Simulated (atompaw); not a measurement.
**Building the PAW (atompaw) potential for Zr (PBE, scalar-relativistic).**

* Element: zirconium (Zr)
* Generator: atompaw 4.2.0.5
* Type: PAW
* Functional: PBE
* Relativity: scalar-relativistic
* Frozen core: [Kr]
* Valence charge: 4
* Reference configuration: 4d2 5s1.75 5p0.25
* Partial waves: 5s (bound); 5s channel at 2.65 Ry; 5p (bound); 5p channel at 1.45 Ry; 4d (bound); 4d channel at 0.05 Ry
* Local potential: troulliermartins scheme with l = 3 at -0.5 Ry, radius 2.45 bohr
* Core correction: smooth core density matched at 2.65 bohr
* Augmentation charge: gaussian compensation charge, radius 2.90 bohr; PAW radius 3.00 bohr; waves and projectors: bloechl

All-electron outer shells of the reference configuration (PBE, scalar-relativistic, ld1.x):

```csv
shell,level (eV),outermost node (bohr),outermost maximum (bohr)
4s,-54.83,0.55,1.08
4p,-32.78,0.56,1.17
5s,-4.63,1.47,3.15
4d,-3.87,0.58,1.59
5p,-1.63,1.70,4.10
```

Task: Is a potential produced?

Result: No. atompaw 4.2.0.5 stopped with "atompaw: terminating projector 1000": the iteration for the Blöchl projector did not settle.

Time and hardware: the atompaw run behind this lasted 6.9 s of wall time on one thread (processor not recorded).
